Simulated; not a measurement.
Species: At. Configuration: [Hg] 6p5.

Method: Dirac Kohn-Sham, PBEsol, spin-unpolarised, spherical densities, point nucleus; open shells are shared between the two j in proportion to 2j + 1; computed with a radial shooting solver on a logarithmic mesh with Libxc functionals.

Energy parts (eV):
part                       energy
total                  -623730.22
kinetic                 736663.96
electron-nucleus      -1587586.47
Hartree                 238340.20
exchange-correlation    -11147.91

Orbitals (lengths in bohr, moments of r in powers of bohr; <r^-3> diverges for s and p1/2; r(max) is where P^2 peaks; r(90%) holds 90 % of the orbital's charge):
| orbital | occ. | eigenvalue (eV) | <r^-3> | <r^4> | r(max) | r(90%) |
|---|---|---|---|---|---|---|
| 1s1/2 | 2 | -95726.22 | - | 2.951e-07 | 0.009292 | 0.0281 |
| 2s1/2 | 2 | -17337.41 | - | 0.00004164 | 0.05454 | 0.100 |
| 2p1/2 | 2 | -16670.84 | - | 0.00002435 | 0.03965 | 0.0872 |
| 2p3/2 | 4 | -14071.45 | 26560 | 0.00004103 | 0.04772 | 0.0995 |
| 3s1/2 | 2 | -4229.021 | - | 0.001495 | 0.1536 | 0.244 |
| 3p1/2 | 2 | -3927.682 | - | 0.001287 | 0.1428 | 0.235 |
| 3p3/2 | 4 | -3341.732 | 6366 | 0.001887 | 0.1590 | 0.259 |
| 3d3/2 | 4 | -2852.139 | 1123 | 0.001223 | 0.1231 | 0.233 |
| 3d5/2 | 6 | -2728.934 | 901.2 | 0.001369 | 0.1275 | 0.240 |
| 4s1/2 | 2 | -995.4019 | - | 0.03197 | 0.3439 | 0.521 |
| 4p1/2 | 2 | -863.3429 | - | 0.03335 | 0.3409 | 0.527 |
| 4p3/2 | 4 | -716.9149 | 1600 | 0.04783 | 0.3734 | 0.577 |
| 4d3/2 | 4 | -503.1747 | 259.0 | 0.05344 | 0.3632 | 0.595 |
| 4d5/2 | 6 | -475.8784 | 202.8 | 0.05934 | 0.3730 | 0.611 |
| 4f5/2 | 6 | -197.2519 | 46.53 | 0.07893 | 0.3253 | 0.653 |
| 4f7/2 | 8 | -190.7575 | 43.93 | 0.08338 | 0.3297 | 0.662 |
| 5s1/2 | 2 | -185.7149 | - | 0.6924 | 0.7368 | 1.12 |
| 5p1/2 | 2 | -138.5272 | - | 0.8970 | 0.7673 | 1.20 |
| 5p3/2 | 4 | -108.6175 | 323.2 | 1.335 | 0.8420 | 1.32 |
| 5d3/2 | 4 | -41.6817 | 38.07 | 3.161 | 0.9503 | 1.64 |
| 5d5/2 | 6 | -37.7614 | 29.15 | 3.644 | 0.9784 | 1.70 |
| 6s1/2 | 2 | -19.2956 | - | 28.33 | 1.715 | 2.84 |
| 6p1/2 | 1.66667 | -8.8976 | - | 68.14 | 1.980 | 3.53 |
| 6p3/2 | 3.33333 | -5.9100 | 29.95 | 128.1 | 2.259 | 4.13 |

The highest occupied level is 6p3/2 at -5.910 eV. Summed over all electrons, <r^2> = 76.45 bohr^2, which gives a Langevin (diamagnetic) susceptibility term of -60.5 x 10^-6 cm^3/mol. The density falls to 0.001 e/bohr^3 at r = 4.66 bohr.

Run time: the calculation behind this needed 0.31 s of wall time on one thread (processor not recorded).
